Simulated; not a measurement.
The gradient vanishes at this geometry of CaF2.

```xyz
3

Ca     0.0000     0.0000     0.0000
F      0.0000     0.0000     2.0188
F      0.0000     0.0000    -2.0188
```
Charge 0, spin multiplicity 1.

Question: Minimum or saddle, according to PBE/def2-TZVP, restricted?

Answer: Saddle of order 2, 76i, 76i cm⁻¹. Vibrational wavenumbers (cm⁻¹): 76i, 76i, 480, 581. The lowest imaginary mode moves mainly F2, F3, Ca1. Stepping along it and relaxing lowers the energy by 1.15 kcal/mol: the bonds are kept, in a shape that is bent, 139° (that point against this one: sorted bond angles differing by up to 41°), and the point group is then C2v (minimum).
